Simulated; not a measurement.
All-electron atom: neutral scandium in [Ar] 4s2 5s1 (not the ground configuration). All-electron calculation, scalar-relativistic Kohn-Sham, r2SCAN, spin-polarised, spherical densities, finite nucleus; open shells are filled with parallel spins first; meta-GGA in the generalised Kohn-Sham scheme; Fermi nuclear charge, rms radius 3.5459 fm. Program: a radial shooting solver on a logarithmic mesh with Libxc functionals.

Local quantities along the radius. ELF = 1/(1 + alpha^2) is the electron localisation function; alpha = (tau - tau_W)/tau_unif compares the Pauli kinetic energy density with that of the uniform gas (summed over spins); 4 pi r^2 rho is in e/bohr; s = |grad rho|/(2 (3 pi^2)^(1/3) rho^(4/3)) is the reduced gradient. tau is taken from the large components.

r (bohr)    ELF      alpha  4 pi r^2 rho       s
0.00239   1.000    0.01373        0.4339  0.4603
0.002783  1.000    0.01385        0.5764  0.4509
0.003214  1.000    0.01403        0.7524  0.4439
0.003741  1.000    0.01431        0.9938  0.4383
0.00432   1.000    0.01467         1.289  0.4346
0.00503   1.000    0.01517         1.690  0.4322
0.005809  1.000    0.01577         2.174  0.4315
0.006762  1.000    0.01657         2.821  0.4322
0.00781   1.000    0.01753         3.588  0.4344
0.009092  1.000    0.01881         4.592  0.4384
0.0105    1.000    0.02035         5.754  0.4439
0.01222   1.000    0.02243         7.229  0.4516
0.01412   0.999    0.02499         8.877  0.4611
0.01643   0.999    0.02855         10.88  0.4735
0.01913   0.999    0.03336         13.13  0.4890
0.0221    0.998    0.03961         15.43  0.5070
0.02572   0.998    0.04888         17.92  0.5299
0.02971   0.996    0.06158         20.20  0.5562
0.03458   0.993    0.08159         22.33  0.5894
0.03994   0.988     0.1108         23.86  0.6267
0.0465    0.975     0.1603         24.76  0.6721
0.0537    0.947     0.2374         24.80  0.7197
0.06251   0.877     0.3743         23.95  0.7697
0.07219   0.742     0.5895         22.49  0.8056
0.08405   0.531     0.9398         20.63  0.8082
0.09706   0.353      1.354         19.11  0.7484
0.113     0.264      1.669         18.33  0.6082
0.1315    0.281      1.600         18.84  0.4384
0.1519    0.391      1.249         20.54  0.3250
0.1769    0.573     0.8635         23.11  0.2915
0.2043    0.724     0.6173         25.38  0.3254
0.2378    0.816     0.4748         26.46  0.4036
0.2746    0.851     0.4191         25.44  0.5065
0.3197    0.840     0.4365         22.08  0.6463
0.3692    0.754     0.5717         17.40  0.8082
0.4298    0.482      1.036         12.28  0.9742
0.4964    0.185      2.097         8.614  0.9762
0.5779    0.107      2.884         6.857  0.6218
0.6727    0.243      1.764         7.071  0.2609
0.7769    0.606     0.8058         8.112  0.2285
0.9045    0.828     0.4564         8.785  0.3583
1.045     0.874     0.3798         8.321  0.5237
1.216     0.848     0.4234         6.729  0.7320
1.404     0.734     0.6027         4.761  0.9681
1.635     0.436      1.138         2.916   1.229
1.888     0.158      2.311         1.766   1.323
2.198     0.098      3.042         1.189   1.047
2.539     0.253      1.718        0.9956  0.7779
2.955     0.705     0.6474        0.8739  0.8465
3.413     0.893     0.3466        0.7002   1.138
3.973     0.654     0.7273        0.4680   1.599
4.626     0.095      3.085        0.2701   2.020
5.342     0.024      6.422        0.1683   1.710
6.219     0.129      2.597        0.1487  0.5096
7.182     0.873     0.3817        0.1678  0.4962
8.361     0.968     0.1828        0.1680  0.8956
9.656     0.999    0.03427        0.1354   1.491
11.24     1.000   0.009085       0.08211   2.421
12.98     1.000   0.002898       0.03850   3.916
15.11     1.000  0.0009388       0.01253   6.882
17.45     1.000  0.0003360      0.003134   12.61
20.32     1.000  0.0001110     0.0005100   26.14

On this mesh the ELF has minima near r = 0.11, 0.58, 2.2, 5.3 bohr, which separate the shells, and maxima near 0.27 (0.85), 1.0 (0.87), 3.4 (0.89).

Run time: the run behind this took 0.52 s of wall time on one thread of Arm Neoverse N1. The host was shared with other jobs, which can slow a run.
